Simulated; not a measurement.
The numbers below are computed, except where a source is named.
All-electron atom: Tl II in [Hg].

Code: a radial shooting solver on a logarithmic mesh with Libxc functionals. Model: scalar-relativistic Kohn-Sham, r2SCAN, spin-unpolarised, spherical densities, finite nucleus; meta-GGA in the generalised Kohn-Sham scheme; Fermi nuclear charge, rms radius 5.4759 fm.

Energy parts (hartree):
| part | energy |
|---|---|
| total | -20242.8632 |
| kinetic | 22787.3442 |
| electron-nucleus | -50451.5811 |
| Hartree | 7800.1137 |
| exchange-correlation | -378.7399 |

Orbitals (lengths in bohr, moments of r in powers of bohr; <r^-3> diverges for s and p1/2):
orbital	occ.	eigenvalue (hartree)	<r^2>	<r^-3>	<r>	<1/r>
1s	2	-3149.204	0.0003690	-	0.01632	99.39
2s	2	-562.0355	0.005605	-	0.06875	23.35
2p	6	-483.4538	0.004756	28150	0.06235	20.59
3s	2	-134.7858	0.03602	-	0.1774	8.666
3p	6	-112.0698	0.03724	6517	0.1792	7.858
3d	10	-88.45701	0.03090	794.8	0.1625	7.372
4s	2	-30.54461	0.1729	-	0.3916	3.717
4p	6	-23.06660	0.1977	1586	0.4172	3.350
4d	10	-14.24729	0.2231	170.9	0.4396	3.008
4f	14	-4.50694	0.2630	34.09	0.4677	2.604
5s	2	-5.17660	0.8691	-	0.8804	1.542
5p	6	-3.14000	1.152	281.6	1.010	1.317
5d	10	-0.85611	2.230	18.37	1.379	0.9541
6s	2	-0.60773	6.361	-	2.372	0.5374

The highest occupied level is 6s at -16.537 eV. The electron density at the nucleus is 2.719e+06 e/bohr^3 (large components only). The density falls to 0.001 e/bohr^3 at r = 3.94 bohr. Summed over all electrons, <r^2> = 51.77 bohr^2, which gives a Langevin (diamagnetic) susceptibility term of -41 x 10^-6 cm^3/mol.

Cost: the run behind this took 0.14 s of wall time on one thread (processor not recorded).
